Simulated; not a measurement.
Reactions of `CCO[SiH2]P`.

Computed with an electronic-structure code on PBE0-D4/def2-TZVP structures; ΔE is electronic, products minus reactants. CBS: MP2 limit from def2 TZ/QZ plus the TZ coupled-cluster correction, frozen cores. This one scheme is used for every species. def2 core potentials past Kr. For Br, Ga, Se, Sn outer-core shells are correlated without core-valence functions, which leaves a few kJ/mol of doubt a bond. Scalar relativity is left out up to krypton. Each species was taken in one conformer, which may not be the lowest.

**Question.** Order these by ΔE at CCSD(T)/CBS, lowest first. (Best estimate.)
A. `CCO[SiH2]P` + `N[SiH2][SeH]` → `CCO[SiH2]N` + `P[SiH2][SeH]`
B. `CCO[SiH2]P` + `C[NH][ZnH]` → `P[NH][ZnH]` + `CCO[SiH2]C`
C. `CCO[SiH2]P` + `C#CBO` → `C#C[SiH2]P` + `CCOBO`
D. `CCO[SiH2]P` + `[SeH][SiH2][SeH]` → `P[Se][SiH2][SeH]` + `CCO[SiH3]`
E. `CCO[SiH2]P` + `[CH3][SnH2][GaH2]` → `P[SiH2][GaH2]` + `CC[O][SnH2][CH3]`
F. `CCO[SiH2]P` + `N=C=O` → `O=C=NP` + `CCO[SiH3]`
G. `CCO[SiH2]P` + `[AlH2][Cl]` → `P[SiH2][AlH][Cl]` + ethanol
H. `CCO[SiH2]P` + `[NH2][Al]([F])[Br]` → `C[NH][Al]([F])[Br]` + `CO[SiH2]P`

**Answer.** B (-0.62 eV), C (-0.39 eV), A (-0.15 eV), D (+0.04 eV), F (+0.37 eV), H (+0.59 eV), G (+0.81 eV), E (+1.02 eV).

Largest T1 diagnostic: 0.018, for `N=C=O`.

Wall-clock times of runs on species here: PBE0-D4/def2-TZVP vibrational analysis (18 runs), 2.9 s to 7.7 min each. They ran on 2 to 4 threads of various AMD EPYC, Arm Neoverse and Intel Xeon processors (where recorded). Some shared hosts; development build.
